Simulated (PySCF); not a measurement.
O2S, charge +1, doublet, at a GFN2-xTB geometry (a state made from the parent by changing its charge; the spin is typed, not shown lowest); TPSS/def2-SVP in PySCF.

Starting point, a job that works:

The PySCF input:
```python
from pyscf import gto, scf, dft

mol = gto.M(
    atom='''
S     0.011647   -0.003457    0.315727
O    -0.031562    1.262969   -0.301200
O     0.008268   -1.256054   -0.330254
''',
    basis='def2-svp',
    charge=1,
    spin=1,
    verbose=4,
)

mf = dft.UKS(mol)
mf.xc = 'tpss'
mf.kernel()
mf.analyze()
```

It converges to -547.95067 Eh.

Edit:
```diff
     charge=1,
-    spin=1,
+    spin=2,
 )
```

Q: What happens when this is run?

A: spin was given the multiplicity 2S+1, but PySCF reads 2S. The program stops before any SCF cycle: `RuntimeError: Electron number 31 and spin 2 are not consistent`.

Edit:
```diff
 mf = dft.UKS(mol)
-mf.xc = 'tpss'
+mf.func = 'tpss'
 mf.kernel()
```

Q: Predict the outcome of the edited job.

A: The functional was set on a name that is no attribute, so the default LDA ran. The run ends without an error, but with the wrong result: -545.49462 Eh against -547.95067 Eh for the correct input (2.46 Eh). Signs: functional in use LDA,VWN in place of tpss.

Edit:
```diff
     atom='''
-S     0.011647   -0.003457    0.315727
-O    -0.031562    1.262969   -0.301200
-O     0.008268   -1.256054   -0.330254
+S     0.02200968   -0.00653354    0.59663794
+O    -0.05964405    2.38666561   -0.56918577
+O     0.01562469   -2.37359855   -0.62409010
 ''',
```

Q: What does the program do after this edit?

A: Coordinates in bohr were typed where the program reads ångström. The run doesn't converge: `SCF not converged.`.

Edit:
```diff
     atom='''
-S     0.011647   -0.003457    0.315727
-O    -0.031562    1.262969   -0.301200
-O     0.008268   -1.256054   -0.330254
+Ss     0.01164702   -0.00345740    0.31572720
+O    -0.03156227    1.26296905   -0.30120014
+O     0.00826823   -1.25605426   -0.33025426
 ''',
```

Q: What happens when this is run?

A: The element symbol of atom 1 was typed as Ss. The program stops before any SCF cycle: `RuntimeError: Unsupported atom symbol SS`.
